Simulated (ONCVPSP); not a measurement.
Nd: ONCV pseudisation with PBE, scalar-relativistic reference atom.

ONCVPSP 4.0.1 was run on this input:

```
# ATOM AND REFERENCE CONFIGURATION
# atsym  z   nc   nv     iexc    psfile
  Nd 60.00   10    4        4      upf
#
#   n    l    f
    1    0    2.00
    2    0    2.00
    2    1    6.00
    3    0    2.00
    3    1    6.00
    3    2   10.00
    4    0    2.00
    4    1    6.00
    4    2   10.00
    4    3    3.00
    5    0    2.00
    5    1    6.00
    5    2    1.00
    6    0    1.00
#
# PSEUDOPOTENTIAL AND OPTIMIZATION
# lmax
    2
#
#   l,   rc,      ep,       ncon, nbas, qcut
    0    2.05    0.00    3    7    6.90
    1    2.40    0.00    4    8    5.40
    2    2.50    0.00    4    8    3.70
#
# LOCAL POTENTIAL
# lloc, lpopt,  rc(5),   dvloc0
    4    5    1.55    3.00
#
# VANDERBILT-KLEINMAN-BYLANDER PROJECTORs
# l, nproj, debl
    0    2    1.80
    1    2    2.70
    2    1    3.00
#
# MODEL CORE CHARGE
# icmod, fcfact, rcfact
    3    5.00    1.40
#
# LOG DERIVATIVE ANALYSIS
# epsh1, epsh2, depsh
   -3.00    5.00    0.02
#
# OUTPUT GRID
# rlmax, drl
    6.00    0.01
#
# TEST CONFIGURATIONS
# ncnf
    4
# nvcnf
#   n    l    f
    4
    5    0    2.00
    5    1    6.00
    5    2    1.00
    6    0    2.00
#
    4
    5    0    2.00
    5    1    6.00
    5    2    1.00
    6    0    0.00
#
    4
    5    0    2.00
    5    1    6.00
    5    2    0.00
    6    0    0.00
#
    4
    5    0    1.00
    5    1    6.00
    5    2    1.00
    6    0    2.00
#
```

Command:

```bash
oncvpsp.x < Nd.dat > Nd.out
```

Output (shortened: citation, most of the input echo, consistency checks and plot data are left out):

```
ONCVPSP  (Optimized Norm-Conservinng Vanderbilt PSeudopotential)
scalar-relativistic version 4.0.1

#   n    l    f        energy (Ha)
    1    0    2.00    -1.5955034E+03
    2    0    2.00    -2.5845194E+02
    2    1    6.00    -2.3107447E+02
    3    0    2.00    -5.6467315E+01
    3    1    6.00    -4.7834870E+01
    3    2   10.00    -3.5862289E+01
    4    0    2.00    -1.1608623E+01
    4    1    6.00    -8.7759156E+00
    4    2   10.00    -4.7480000E+00
    4    3    3.00    -4.7643113E-01
    5    0    2.00    -1.8288385E+00
    5    1    6.00    -1.1291555E+00
    5    2    1.00    -3.1502535E-01
    6    0    1.00    -3.2192991E-01

Reference configufation results
  iterations    24
  all-electron total energy (Ha)   -9.62368649D+03

Begin loop to  construct optimized pseudo wave functions
and semi-local pseudopoentials for all angular momenta

Calculating optimized projector #   1

 for l=   0

    Fraction of norm inside rc  0.894762
    Optimizing pswf for qcut=   6.91 a_B^-1,  ecut=  23.86 Ha
    Residual kinetic energy error=  1.41D-07 Ha
 ERROR pspot:  first pseudo wave function has node,          program will stop
 ERROR pspot: try changing psp parameters for this l
```

The run stopped because the optimised pseudo-wave of the first projector has a node, so the radial equation cannot be inverted for a potential.

The run took about 0.32 s on one core of a shared server CPU.
